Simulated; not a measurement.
The gradient vanishes at this geometry of H11Si6 (charge +1), reached from a start meant as [H11Si6]+ (point group C1).

```xyz
17

Si     0.1627    -0.6836     2.1773
Si    -1.7305     0.2636     1.4569
Si    -1.9630     1.1374    -0.7323
Si     0.1853     1.3462    -1.6963
Si     1.3479    -0.6974    -1.4572
Si     2.0694    -0.8741     0.7893
H     -0.0168    -1.4251     3.4718
H     -2.8889     0.0278     2.3843
H     -1.1546    -1.3526     1.2616
H     -2.6674     2.4429    -0.4847
H     -2.8760     0.1625    -1.4227
H     -0.0004     1.7111    -3.1418
H      0.9008     2.4391    -0.9515
H      2.5708    -0.7482    -2.3285
H      0.4411    -1.8650    -1.7341
H      2.9089     0.2923     1.2332
H      2.7107    -2.1766     1.1746
```
Charge +1, spin multiplicity 1.

Task: Minimum or saddle, according to PBE/def2-SVP, restricted?

Result: Minimum. Harmonic wavenumbers (cm⁻¹): 42, 70, 104, 110, 120, 196, 303, 321, 328, 365, 367, 374 (the lowest ones). Another start of this set ends 11.9 kcal/mol lower at this level (bonds 12 H–Si, 6 Si–Si; Cs).
